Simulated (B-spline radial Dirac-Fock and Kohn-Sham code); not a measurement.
## Characteristic X-ray lines: Cf⁸⁴⁺

System: californium as Cf⁸⁴⁺, [Ne] 3s2 3p2.

Input file task.json (cfg lists n, l and occupation; rrms is the nuclear radius in fm):

```json
{"items": [{
  "Z": 98,
  "q": 84,
  "cfg": [[1, 0, 2], [2, 0, 2], [2, 1, 6], [3, 0, 2], [3, 1, 2]],
  "A": 251,
  "rrms": 5.8435,
  "do": ["binding"]
}]}
```

Launch: `python xray_run.py task.json out`

Level of theory: Dirac-Fock ΔSCF + Breit + QED; a radial B-spline solver. A line energy is the difference of two single-hole energies; the list is a selection of electric-dipole transitions between resolved j subshells. Correlation energy is missing from these numbers.

| line | energy (eV) | wavelength (Å) |
| --- | --- | --- |
| Kα1 (K-L3) | 115501.4 | 0.10734 |
| Kα2 (K-L2) | 110171.3 | 0.11254 |
| Lη (L2-M1) | 19626.7 | 0.63171 |
| Lℓ (L3-M1) | 14296.6 | 0.86723 |

Values without a named source are computed, but for edge energies of neutral atoms, which are taken from tables.
